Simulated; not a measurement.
One start relaxed at several levels (unnamed code in def2-TZVP; the program runs unrestricted): Ga(Me)(NH2), multiplicity 2.

```xyz
8

Ga     0.4886     0.3279     1.0380
C     -0.2967     1.2515    -0.7697
H     -1.1944     1.7155    -0.5674
H     -0.3422     0.4807    -1.5308
H      0.4758     2.0288    -1.1255
N      0.4394    -1.5754     0.9276
H     -0.3124    -2.0210     0.4375
H      0.7417    -2.2080     1.5902
```
Charge 0, spin multiplicity 2.

Bonds are judged by distance (1.2 times the sum of covalent radii, 1.32 for bridging hydrogen, 1.5 where pieces are held stiffly; atoms across a flat four-ring of two O, N, S or halogen bridges, and doubly bridged s-block atoms, are not joined).

The multiplicity alone is fixed; the levels may sit in different spatial states.

```json
[
 {"level": "PBE", "first stationary point": "minimum", "lowering from it (kcal/mol)": "0.0", "final structure": "same bonds, bent, 117°", "point group": "C1", "C–Ga bonds (Å)": "2.018", "Ga–N bonds (Å)": "1.852", "C–H bonds (Å)": "1.098 to 1.100", "lowest mode (cm⁻¹)": "34", "rough cost (core-s, shared machine)": "300"},
 {"level": "r2SCAN", "first stationary point": "very flat minimum (lowest mode 17 cm⁻¹; its symmetry is not resolved)", "lowering from it (kcal/mol)": "0.0", "final structure": "same bonds, bent, 116°", "point group": "C1", "C–Ga bonds (Å)": "1.997", "Ga–N bonds (Å)": "1.833", "C–H bonds (Å)": "1.090 to 1.093", "lowest mode (cm⁻¹)": "17", "rough cost (core-s, shared machine)": "400"},
 {"level": "B3LYP (VWN5)", "first stationary point": "very flat minimum (lowest mode 10 cm⁻¹; its symmetry is not resolved)", "lowering from it (kcal/mol)": "0.0", "final structure": "same bonds, bent, 117°", "point group": "C1", "C–Ga bonds (Å)": "2.023", "Ga–N bonds (Å)": "1.848", "C–H bonds (Å)": "1.089 to 1.092", "lowest mode (cm⁻¹)": "10", "rough cost (core-s, shared machine)": "300"},
 {"level": "PBE0", "first stationary point": "minimum", "lowering from it (kcal/mol)": "0.0", "final structure": "same bonds, bent, 118°", "point group": "C1", "C–Ga bonds (Å)": "1.997", "Ga–N bonds (Å)": "1.833", "C–H bonds (Å)": "1.090 to 1.093", "lowest mode (cm⁻¹)": "22", "rough cost (core-s, shared machine)": "300"}
]
```

No other multiplicity that converged ends lower. At the end point <S²> = 0.75.
